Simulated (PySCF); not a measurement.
$^{29}$Si chemical shifts

Rapidly exchanging positions averaged, one computed conformer, isolated molecule, non-relativistic Hamiltonian. Structure optimised with PBE0-D3(BJ)/def2-SVP; shieldings: GIAO PBE0/pcSseg-1; PySCF 2.14.0 with density-fitted response routines.

Shieldings were converted by a linear fit to measured shifts: $^{29}$Si: δ = 279.39 − 0.832σ (rms 9.7 ppm, 87 shifts, 23.4 ppm with the 5 outliers that the fit left out vs TMS, solution or neat liquid). Occasional misses reach two or three times the rms, and more in compound classes unlike the fitted ones.

Problem. Give the $^{29}$Si shifts of `N[SiH](N)S`, `C=Cc1cncn1[SiH3]`.

Solution. 
| compound | environment | δ (ppm) |
| --- | --- | --- |
| N[SiH](N)S | silicon bonded to 2 N, S, H | -31.4 |
| C=Cc1cncn1[SiH3] | silicon bonded to N, 3 H | -57.0 |

Problem. Order these by $^{29}$Si shift, lowest first.
A. C=C[SiH2]C=O
B. c1csc([SiH]2CCCC2)c1
C. CN(C)[SiH2]N(C)CCC#N
D. [SiH3]Nc1cccnc1

Solution. D (-63.3 ppm, silicon bonded to N, 3 H), A (-52.0 ppm, silicon bonded to 2 C, 2 H), C (-31.4 ppm, silicon bonded to 2 N, 2 H), B (-18.9 ppm, silicon bonded to 3 C, H, in a 5-membered ring).

Cost: 6 timed runs behind this (PBE0/pcSseg-1 NMR shielding; inputs of 10 to 25 atoms) needed 9.3 to 63 s of wall time each (median 23 s), on one thread of various Arm Neoverse processors (where recorded). Some hosts were shared, so the times are rough.
